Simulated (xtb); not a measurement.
Level of theory: GFN2-xTB run with xtb.

```
xtb start.xyz --ohess tight --gfn 2 --chrg 0 --uhf 0 --iterations 400

# start.xyz
5

Zr     0.000000     0.000000     0.000000
F      1.634585     1.502220     0.368465
F      0.604307    -1.991369     0.856482
F     -0.341944    -0.208499    -2.214476
Cl    -2.264888     0.832968     1.181472
```

Output:

```
[...]

   *** convergence criteria satisfied after 3 iterations ***

         #    Occupation            Energy/Eh            Energy/eV
      -------------------------------------------------------------
         1        2.0000           -1.1181846             -30.4274
       ...           ...                  ...                  ...
        10        2.0000           -0.5372652             -14.6197
        11        2.0000           -0.5357566             -14.5787
        12        2.0000           -0.5357565             -14.5787
        13        2.0000           -0.5334651             -14.5163
        14        2.0000           -0.4848331             -13.1930
        15        2.0000           -0.4683522             -12.7445
        16        2.0000           -0.4683522             -12.7445 (HOMO)
        17                         -0.3176240              -8.6430 (LUMO)
        18                         -0.3176240              -8.6430
        19                         -0.2870652              -7.8114
        20                         -0.2666675              -7.2564
        21                         -0.2666675              -7.2564
       ...                                ...                  ...
        30                          0.5602030              15.2439
      -------------------------------------------------------------
                  HL-Gap            0.1507282 Eh            4.1015 eV
             Fermi-level           -0.3929881 Eh          -10.6938 eV


         :::::::::::::::::::::::::::::::::::::::::::::::::::::
         ::                     SUMMARY                     ::
         :::::::::::::::::::::::::::::::::::::::::::::::::::::
         :: total energy             -20.740024027521 Eh    ::
         :: gradient norm              0.000056195168 Eh/a0 ::
         :: HOMO-LUMO gap              4.101524380668 eV    ::
         ::.................................................::
         :: SCC energy               -20.787254761278 Eh    ::
         :: -> isotropic ES            0.082425554944 Eh    ::
         :: -> anisotropic ES         -0.001963228469 Eh    ::
         :: -> anisotropic XC         -0.002543126219 Eh    ::
         :: -> dispersion             -0.002382025738 Eh    ::
         :: repulsion energy           0.047230733757 Eh    ::
         :: add. restraining           0.000000000000 Eh    ::
         :: total charge              -0.000000000000 e     ::
         :::::::::::::::::::::::::::::::::::::::::::::::::::::

           -------------------------------------------------
          |                Numerical Hessian                |
           -------------------------------------------------
step length          :   0.00500
SCC accuracy         :   0.30000
Hessian scale factor :   1.00000
frozen atoms in %    :   0.00000    0
RMS gradient         :   0.00006
estimated CPU  time      0.00 min
estimated wall time      0.00 min

writing file <hessian>.

 projected vibrational frequencies (cm⁻¹)
eigval :       -0.00    -0.00     0.00     0.00     0.00     0.00
eigval :      130.41   130.45   138.02   138.05   140.76   408.53
eigval :      527.03   573.39   573.41
           -------------------------------------------------
          |                Property Printout                |
           -------------------------------------------------

    * Orbital Energies and Occupations

         #    Occupation            Energy/Eh            Energy/eV
      -------------------------------------------------------------
         1        2.0000           -1.1181845             -30.4273
       ...           ...                  ...                  ...
         4        2.0000           -0.8725942             -23.7445
         5        2.0000           -0.5663145             -15.4102
         6        2.0000           -0.5464879             -14.8707
         7        2.0000           -0.5440656             -14.8048
         8        2.0000           -0.5440655             -14.8048
         9        2.0000           -0.5372653             -14.6197
        10        2.0000           -0.5372652             -14.6197
        11        2.0000           -0.5357566             -14.5787
        12        2.0000           -0.5357565             -14.5787
        13        2.0000           -0.5334651             -14.5163
        14        2.0000           -0.4848330             -13.1930
        15        2.0000           -0.4683522             -12.7445
        16        2.0000           -0.4683522             -12.7445 (HOMO)
        17                         -0.3176240              -8.6430 (LUMO)
        18                         -0.3176239              -8.6430
        19                         -0.2870652              -7.8114
        20                         -0.2666675              -7.2564
        21                         -0.2666675              -7.2564
        22                          0.0089332               0.2431
        23                          0.0089332               0.2431
        24                          0.0129572               0.3526
        25                          0.0129572               0.3526
        26                          0.0145872               0.3969
        27                          0.1892454               5.1496
       ...                                ...                  ...
        30                          0.5602030              15.2439
      -------------------------------------------------------------
                  HL-Gap            0.1507283 Eh            4.1015 eV
             Fermi-level           -0.3929881 Eh          -10.6937 eV

     #   Z          covCN         q      C6AA      α(0)
     1  40 Zr       2.658     1.474   104.320    24.486
     2   9 F        0.641    -0.412    13.705     4.369
     3   9 F        0.641    -0.412    13.705     4.369
     4   9 F        0.641    -0.412    13.705     4.369
     5  17 Cl       0.735    -0.238   106.435    15.780

 Mol. C6AA /au·bohr⁶  :        924.408312
 Mol. C8AA /au·bohr⁸  :      55084.189090
 Mol. α(0) /au        :         53.372917

Wiberg/Mayer (AO) data.
largest (>0.10) Wiberg bond orders for each atom

 ---------------------------------------------------------------------------
     #   Z sym  total        # sym  WBO       # sym  WBO       # sym  WBO
 ---------------------------------------------------------------------------
     1  40 Zr   3.937 --     5 Cl   1.190     4 F    0.916     2 F    0.916
                             3 F    0.916
     2   9 F    1.016 --     1 Zr   0.916
     3   9 F    1.016 --     1 Zr   0.916
     4   9 F    1.016 --     1 Zr   0.916
     5  17 Cl   1.319 --     1 Zr   1.190
 ---------------------------------------------------------------------------

Topologies differ in total number of bonds
Writing topology from bond orders to xtbtopo.mol

molecular dipole:
                 x           y           z       tot (Debye)
 q only:       -0.093       0.034       0.049
   full:        0.452      -0.166      -0.236       1.362
molecular quadrupole (traceless):
                xx          xy          yy          xz          yz          zz
 q only:        0.924      -0.640      -0.581      -0.908       0.334      -0.343
  q+dip:        0.021      -0.015      -0.013      -0.021       0.008      -0.008
   full:       -0.168       0.116       0.106       0.165      -0.061       0.062

           -------------------------------------------------
          |                Geometry Summary                 |
           -------------------------------------------------

      molecular mass/u    :      183.6717887
   center of mass at/Å    :       -0.1775536       0.0653011       0.0926223
  moments of inertia/u·Å² :        0.1798422E+03   0.2667074E+03   0.2667074E+03
rotational constants/cm⁻¹ :        0.9373570E-01   0.6320647E-01   0.6320646E-01

 * 4 selected distances

     #   Z          #   Z                                           value/Å
     1  40 Zr       2   9 F                                       1.8399996
     1  40 Zr       3   9 F                                       1.8399993
     1  40 Zr       4   9 F                                       1.8399986 (min)
     1  40 Zr       5  17 Cl                                      2.2438728 (max)

 * 2 distinct bonds (by element types)

   Z      Z             #   av. dist./Å        max./Å        min./Å
   9 F   40 Zr          3     1.8399992     1.8399996     1.8399986
  17 Cl  40 Zr          1     2.2438728     2.2438728     2.2438728

           -------------------------------------------------
          |               Frequency Printout                |
           -------------------------------------------------
 projected vibrational frequencies (cm⁻¹)
eigval :       -0.00    -0.00     0.00     0.00     0.00     0.00
eigval :      130.41   130.45   138.02   138.05   140.76   408.53
eigval :      527.03   573.39   573.41
 reduced masses (amu)
   1: 37.57   2: 32.96   3: 55.80   4: 46.39   5: 52.65   6: 26.56   7: 36.63   8: 36.59
   9: 24.58  10: 24.63  11: 34.53  12: 47.59  13: 24.51  14: 35.01  15: 35.01
 IR intensities (km·mol⁻¹)
   1:  0.06   2:  0.24   3:  0.00   4:  0.11   5:  0.03   6:  0.13   7: 22.88   8: 22.68
   9: 23.42  10: 23.62  11: 68.97  12: 43.31  13: 44.00  14: 83.65  15: 83.11
Molecule has the following symmetry elements: (C3) 3*(sigma)
It seems to be the C3v point group
 Raman intensities (Ä⁴*amu⁻¹)
   1:  0.00   2:  0.00   3:  0.00   4:  0.00   5:  0.00   6:  0.00   7:  0.00   8:  0.00
   9:  0.00  10:  0.00  11:  0.00  12:  0.00  13:  0.00  14:  0.00  15:  0.00
 output can be read by thermo (or use thermo option).
 writing <g98.out> molden fake output.
 recommended (thermochemical) frequency scaling factor: 1.0
           -------------------------------------------------
          |             Thermodynamic Functions             |
           -------------------------------------------------

c3v symmetry found (for desy threshold:  0.10E+00) used in thermo

          ...................................................
          :                      SETUP                      :
          :.................................................:
          :  # frequencies                           9      :
          :  # imaginary freq.                       0      :
          :  linear?                             false      :
          :  only rotor calc.                    false      :
          :  symmetry                              c3v      :
          :  rotational number                       3      :
          :  scaling factor                  1.0000000      :
          :  rotor cutoff                   50.0000000 cm⁻¹ :
          :  imag. cutoff                  -20.0000000 cm⁻¹ :
          :.................................................:

    mode    ω/cm⁻¹     T·S(HO)/kcal·mol⁻¹    T·S(FR)/kcal·mol⁻¹   T·S(vib)
   ------------------------------------------------------------------------
       1    130.41    -0.87654 ( 97.89%)    -0.77238 (  2.11%)    -0.87433
       2    130.45    -0.87639 ( 97.89%)    -0.77231 (  2.11%)    -0.87419
       3    138.02    -0.84408 ( 98.31%)    -0.75559 (  1.69%)    -0.84259
       4    138.05    -0.84400 ( 98.31%)    -0.75555 (  1.69%)    -0.84250
       5    140.76    -0.83287 ( 98.43%)    -0.74977 (  1.57%)    -0.83157
   ------------------------------------------------------------------------

   temp. (K)  partition function   enthalpy   heat capacity  entropy
                                   cal/mol     cal/K/mol   cal/K/mol   J/K/mol
 298.15  VIB   56.4                 2636.075     14.324     16.827
         ROT  0.911E+05              888.752      2.981     25.674
         INT  0.514E+07             3524.827     17.305     42.502
         TR   0.241E+28             1481.254      4.968     41.511
         TOT                        5006.0808    22.2728    84.0131   351.5110

       T/K    H(0)-H(T)+PV         H(T)/Eh          T*S/Eh         G(T)/Eh
   ------------------------------------------------------------------------
    298.15    0.797770E-02    0.142655E-01    0.399174E-01   -0.256518E-01
   ------------------------------------------------------------------------

         :::::::::::::::::::::::::::::::::::::::::::::::::::::
         ::                  THERMODYNAMIC                  ::
         :::::::::::::::::::::::::::::::::::::::::::::::::::::
         :: total free energy         -20.765675842133 Eh   ::
         ::.................................................::
         :: total energy              -20.740024027521 Eh   ::
         :: zero point energy           0.006287843968 Eh   ::
         :: G(RRHO) w/o ZPVE           -0.031939658580 Eh   ::
         :: G(RRHO) contrib.           -0.025651814612 Eh   ::
         :::::::::::::::::::::::::::::::::::::::::::::::::::::

optimized geometry written to: xtbopt.xyz

           -------------------------------------------------
          | TOTAL ENERGY              -20.740024027521 Eh   |
          | TOTAL ENTHALPY            -20.725758485938 Eh   |
          | TOTAL FREE ENERGY         -20.765675842133 Eh   |
          | GRADIENT NORM               0.000056199070 Eh/α |
          | HOMO-LUMO GAP               4.101524762979 eV   |
           -------------------------------------------------

------------------------------------------------------------------------
```

Cost: roughly 0.28 core-seconds.
